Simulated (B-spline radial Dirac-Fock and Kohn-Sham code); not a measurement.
**Diagram lines of Md³²⁺**

System: the Md³²⁺ ion, [Xe] 4f14 5d1.

Model: relaxed Dirac-Fock hole states (ΔSCF) with Breit and QED corrections and a finite nucleus. Program: a radial finite-basis atomic code. A line energy is the difference of two single-hole energies; the list is a selection of electric-dipole transitions between resolved j subshells. No correlation.

| line | energy (eV) | wavelength (Å) |
| --- | --- | --- |
| Kβ2' (K-N3) | 144149.7 | 0.086011 |
| Kβ2'' (K-N2) | 143744.5 | 0.086253 |
| Kβ1 (K-M3) | 139977.7 | 0.088574 |
| Kβ3 (K-M2) | 138527.0 | 0.089502 |
| Kα1 (K-L3) | 124166.9 | 0.099853 |
| Kα2 (K-L2) | 118083.4 | 0.10500 |
| Lγ4 (L1-O3) | 28272.5 | 0.43853 |
| Lγ3 (L1-N3) | 27024.8 | 0.45878 |
| Lγ2 (L1-N2) | 26619.6 | 0.46576 |
| Lγ1 (L2-N4) | 26385.4 | 0.46990 |
| Lγ5 (L2-N1) | 25457.5 | 0.48702 |
| Lβ3 (L1-M3) | 22852.8 | 0.54253 |
| Lβ1 (L2-M4) | 22561.8 | 0.54953 |
| Lβ4 (L1-M2) | 21402.0 | 0.57931 |
| Lβ7 (L3-O1) | 21009.0 | 0.59015 |
| Lβ2 (L3-N5) | 20374.2 | 0.60853 |
| Lβ15 (L3-N4) | 20301.9 | 0.61070 |
| Lη (L2-M1) | 20007.5 | 0.61969 |
| Lβ6 (L3-N1) | 19374.1 | 0.63995 |
| Lα1 (L3-M5) | 16752.1 | 0.74011 |
| Lα2 (L3-M4) | 16478.3 | 0.75241 |
| Lℓ (L3-M1) | 13924.0 | 0.89043 |
| Mγ (M3-N5) | 4563.4 | 2.7169 |
| Mβ (M4-N6) | 4312.5 | 2.8750 |
| Mα1 (M5-N7) | 4058.7 | 3.0548 |
| Mα2 (M5-N6) | 4038.8 | 3.0698 |
| Mζ1 (M5-N3) | 3230.8 | 3.8376 |
| Mζ2 (M4-N2) | 3099.4 | 4.0003 |

Values without a named source are computed, but for edge energies of neutral atoms, which are taken from tables.
